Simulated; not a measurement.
The numbers below are computed, except where a source is named.
Q: The table gives one normalised radial function P(r) = r R(r) of Pu26+ in [Xe] 4f14 (r in bohr). Code: a radial shooting solver on a logarithmic mesh with Libxc functionals. Model: scalar-relativistic Kohn-Sham, PBEsol, spin-polarised, spherical densities, finite nucleus; Fermi nuclear charge, rms radius 5.8948 fm.

r               P
0.0006069   0.0030
0.0007903   0.0045
0.001029    0.0069
0.00134     0.0105
0.001731    0.0157
0.002254    0.0238
0.002935    0.0359
0.003791    0.0531
0.004936    0.0789
0.006428    0.1155
0.00837     0.1659
0.01081     0.2293
0.01408     0.3078
0.01833     0.3901
0.02387     0.4538
0.03083     0.4615
0.04015     0.3656
0.05228     0.1280
0.06808    -0.2258
0.08794    -0.5489
0.1145     -0.6252
0.1491     -0.2525
0.1926      0.4189
0.2508      0.9018
0.3266      0.6055
0.4252     -0.4109
0.5493     -1.3248
0.7153     -1.4514
0.9314     -0.8633
1.213      -0.2806
1.567      -0.0478
2.04       -0.0032

Which n and l does it have? It may be an empty orbital.

A: n = 5, l = 1: the number of nodes gives n - l - 1 = 3, the rise at small r (about r^(l+1), flatter next to the nucleus through relativity) gives l, and the extent must fit the shell. The curve is that of 5p. 5p: eigenvalue -813.78 eV, 3 radial nodes at r = 0.0579, 0.165, 0.386 bohr, <r> = 0.662 bohr, 90 % of the charge inside 0.927 bohr.

The run behind this took 0.23 s on one thread (processor not recorded).
